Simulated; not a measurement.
Np XC, configuration [He] 3d2 (not the ground configuration). Method: Dirac Kohn-Sham, LDA (Slater exchange, Perdew-Wang correlation), spin-unpolarised, spherical densities, finite nucleus; open shells are shared between the two j in proportion to 2j + 1; Fermi nuclear charge, rms radius 5.7436 fm; computed with a radial shooting solver on a logarithmic mesh with Libxc functionals.

Normalised radial functions P(r) = r R(r) (large component), r in bohr:

r	2p1/2	3d3/2
0.001005	0.2172	0.0005
0.001115	0.2389	0.0006
0.001237	0.2630	0.0007
0.001373	0.2898	0.0009
0.001523	0.3197	0.0011
0.00169	0.3531	0.0014
0.001875	0.3905	0.0017
0.002081	0.4323	0.0022
0.002309	0.4792	0.0027
0.002562	0.5318	0.0035
0.002842	0.5908	0.0044
0.003154	0.6571	0.0055
0.0035	0.7315	0.0070
0.003883	0.8149	0.0089
0.004309	0.9083	0.0114
0.004781	1.0128	0.0145
0.005305	1.1295	0.0185
0.005886	1.2594	0.0236
0.006531	1.4034	0.0302
0.007247	1.5625	0.0385
0.008042	1.7371	0.0492
0.008923	1.9276	0.0628
0.009901	2.1339	0.0802
0.01099	2.3550	0.1021
0.01219	2.5894	0.1299
0.01353	2.8345	0.1648
0.01513	3.1059	0.2122
0.01679	3.3596	0.2676
0.01863	3.6077	0.3359
0.02067	3.8423	0.4196
0.02293	4.0534	0.5213
0.02545	4.2304	0.6435
0.02824	4.3616	0.7886
0.03133	4.4354	0.9582
0.03477	4.4412	1.1534
0.03858	4.3705	1.3737
0.0428	4.2182	1.6165
0.0475	3.9837	1.8769
0.0527	3.6720	2.1468
0.05848	3.2942	2.4145
0.06489	2.8674	2.6651
0.072	2.4134	2.8807
0.07989	1.9566	3.0419
0.08864	1.5216	3.1298
0.09836	1.1297	3.1286
0.1091	0.7967	3.0285
0.1211	0.5307	2.8288
0.1344	0.3317	2.5395
0.1491	0.1932	2.1816
0.1654	0.1041	1.7847
0.1836	0.0514	1.3828
0.2037	0.0230	1.0087
0.226	0.0093	0.6882
0.2508	0.0033	0.4359
0.2783	0.0010	0.2543
0.3088	0.0003	0.1354
0.3426	0.0001	0.0651
0.3802	0.0000	0.0280

2p1/2 (empty): eigenvalue -33246 eV, 0 radial nodes, <r> = 0.0427 bohr, 90 % of the charge inside 0.0721 bohr. 3d3/2: eigenvalue -12699.5 eV, 0 radial nodes, <r> = 0.109 bohr, 90 % of the charge inside 0.166 bohr.

Cost: the run behind this took 0.06 s on one thread (processor not recorded).
